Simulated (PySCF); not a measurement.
# How methods differ on the ionisation energy of Np⁵⁷⁺

Np⁵⁷⁺ [Kr] → Np⁵⁸⁺ [Ar] 3d10 4s2 4p5 [4p1/2^2 4p3/2^3, M_J = 3/2], as a difference of total energies. Calculation: PySCF 2.14, in an uncontracted even-tempered set (16 s from 9.6 bohr⁻², ratio 2.8; 14 p from 12 bohr⁻², ratio 2.8; 8 d from 22 bohr⁻², ratio 2.8; 4 f from 56 bohr⁻², ratio 3); the two-component X2C-1e Hamiltonian. Correlated levels: [Ne] frozen; the 78 highest virtual spinors dropped. "Screened" scales the spin-orbit matrix elements by Boettger's factors to mimic the two-electron term; Breit and QED terms are absent.

```json
{"method": "GHF (spin-free)", "ionisation energy (eV)": "3794.9"}
{"method": "GMP2 (spin-free)", "ionisation energy (eV)": "3796.3"}
{"method": "GHF (screened spin-orbit)", "ionisation energy (eV)": "3707.3"}
{"method": "GMP2 (screened spin-orbit)", "ionisation energy (eV)": "3708.7"}
```

Breit and QED terms and the two-electron picture change are absent.

The spin-free rows lack the spin-orbit shift.

For comparison: 3718 ± 6 eV (theoretical estimate listed by NIST; NIST Atomic Spectra Database, ionization energies).
